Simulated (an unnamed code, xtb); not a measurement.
Molecule: MoO, charge 0, multiplicity 3. SMILES: [Mo]=[O]

The triplet is an excited spin state; the ground state of MoO is a quintet. The unrestricted PBE and PBE0 solutions are spin-contaminated (⟨S²⟩ = 2.38 and 2.53, against 2 for a pure triplet).

Atoms: Mo1, O2. Bonds: Mo1-O2.

Optimised bond lengths (Å) and angles (degrees) at several levels: GFN1-xTB with xtb; PBE/def2-TZVP with the unnamed code; PBE0/def2-TZVP with the unnamed code.

```json
[
 {"coordinate": "Mo1-O2", "GFN1-xTB": "1.659", "PBE/def2-TZVP": "1.655", "PBE0/def2-TZVP": "1.640"}
]
```
